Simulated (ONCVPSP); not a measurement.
Logarithmic derivatives: Ba (Z = 56), ONCV

ONCVPSP 4.0.1 input, shortened (lines: element, Z, core and valence counts, functional; n l f; lmax; l rc ep ncon nbas qcut; lloc lpopt rc5 dvloc0; l nproj debl; icmod fcfact rcfact), BLYP, scalar-relativistic:

```
  Ba 56.00    9    3  -106131      upf
    1    0    2.00
    2    0    2.00
    2    1    6.00
    3    0    2.00
    3    1    6.00
    3    2   10.00
    4    0    2.00
    4    1    6.00
    4    2   10.00
    5    0    2.00
    5    1    6.00
    6    0    1.00
    2
    0    3.10    0.00    5    9    3.90
    1    2.85    0.00    4    7    5.00
    2    2.75    0.08    4    9    4.00
    2    5    2.75    0.00
    0    2    2.10
    1    2    0.80
    2    0    3.50
    0    0.00    0.00
```

In the p channel the program set the typed energies aside and used -0.886, 0.250 Ha. In the d channel the program set the typed energies aside and used 0.050 Ha.

The phase is arctan(r·R′/R) of the radial function R(r), unwrapped; energies in Ha, scanned from -3 to 5 Ha. A pole is an energy at which the radial function vanishes at the test radius. The pseudo phase is shifted by a multiple of π to meet the all-electron one at the reference energy, and phase errors are pseudo minus all-electron; the curves can meet again beyond the range given. Levels narrower than the energy grid can be missing from the lists of poles.

| channel | radius (bohr) | reference energy (Ha) | poles, all-electron | poles, pseudo | unbroken range about the reference energy with phases within 0.05 rad | phase error 1 Ha above the reference energy (rad) |
| --- | --- | --- | --- | --- | --- | --- |
| s | 3.14 | -0.28 | -1.39, 1.17, 4.90 | -1.39, 1.10, 3.02 | below 1.6 | -0.006 |
| p | 2.89 | -0.89 | -0.68, 2.37 | -0.68, 2.29 | below 3.1 | -0.000 |
| d | 2.79 | 0.05 | 0.44, 3.87 | 0.43, 3.50 | below 1.2 | -0.021 |

Phases in the s channel:

```
E (Ha)  all-electron   pseudo
 -2.98         1.395    1.395
 -2.76         1.383    1.383
 -2.54         1.369    1.369
 -2.32         1.350    1.349
 -2.10         1.323    1.322
 -1.88         1.276    1.276
 -1.66         1.145    1.145
 -1.44        -1.365   -1.365
 -1.22        -1.763   -1.763
 -1.00        -1.869   -1.869
 -0.78        -1.985   -1.985
 -0.56        -2.189   -2.190
 -0.34        -2.687   -2.687
 -0.12        -3.660   -3.661
  0.10        -4.226   -4.228
  0.32        -4.448   -4.450
  0.54        -4.559   -4.563
  0.76        -4.628   -4.634
  0.98        -4.678   -4.687
  1.20        -4.718   -4.734
  1.42        -4.756   -4.785
  1.64        -4.795   -4.856
  1.86        -4.843   -5.008
  2.08        -4.911   -5.885
  2.30        -5.031   -7.488
  2.52        -5.338   -7.710
  2.74        -6.427   -7.792
  2.96        -7.319   -7.843
  3.18        -7.563   -7.885
  3.40        -7.665   -7.930
  3.62        -7.721   -7.990
  3.84        -7.759   -8.097
  4.06        -7.786   -8.409
  4.28        -7.808   -9.881
  4.50        -7.826  -10.621
  4.72        -7.842  -10.787
  4.94        -7.857  -10.859
```

Timing: the ONCVPSP run behind this needed 4.8 s of wall time on one thread (processor not recorded).
